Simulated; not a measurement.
Reactions of H7NOSi2 (`O[SiH2]N[SiH3]`).

Calculated with an electronic-structure code (gas phase, PBE0-D4/def2-TZVP geometries, no zero-point term in ΔE). CCSD(T)/CBS is the MP2 limit (def2-TZVPP, def2-QZVPP) plus CCSD(T) − MP2 in def2-TZVPP, frozen cores. This one scheme is used for every species. For Se outer-core shells are correlated without core-valence functions, which leaves a few kJ/mol of doubt a bond. Scalar relativity is left out up to krypton. One conformer a species, not always the lowest.

Question: Order these by ΔE at CCSD(T)/CBS, lowest first. (An estimate is asked.)
A. `O[SiH2]N[SiH3]` + H–F → `F[SiH2]N[SiH3]` + H₂O
B. `O[SiH2]N[SiH3]` + `C[SiH2]F` → `C[SiH](F)[SiH2]O` + `N[SiH3]`
C. `O[SiH2]N[SiH3]` + H₂Se → `[SiH3]N[SiH2][SeH]` + H₂O
D. `O[SiH2]N[SiH3]` + `C=CC(Cl)OC` → `CO[SiH2]N[SiH2]O` + `C=CCCl`
E. `O[SiH2]N[SiH3]` + `NBO` → `OBN[SiH2]O` + `N[SiH3]`
F. `O[SiH2]N[SiH3]` + `N[SiH2][AlH2]` → `O[SiH2]N[SiH2][AlH2]` + `N[SiH3]`
G. `O[SiH2]N[SiH3]` + `CO[SiH2]S` → `CO[SiH2]S[SiH2]O` + `N[SiH3]`

Answer: D (-1.63 eV), A (-0.49 eV), G (-0.12 eV), F (+0.01 eV), E (+0.22 eV), C (+0.34 eV), B (+1.01 eV).

Largest T1 diagnostic: 0.012, for `OBN[SiH2]O`.

Wall times of runs on species here: PBE0-D4/def2-TZVP vibrational analysis (12 runs), 0.8 s to 11 min each. They ran on 2 to 4 threads of various AMD EPYC and Arm Neoverse processors (where recorded), plus one NVIDIA H100 GPU for 2 of the runs. Some shared hosts and GPUs; development build.
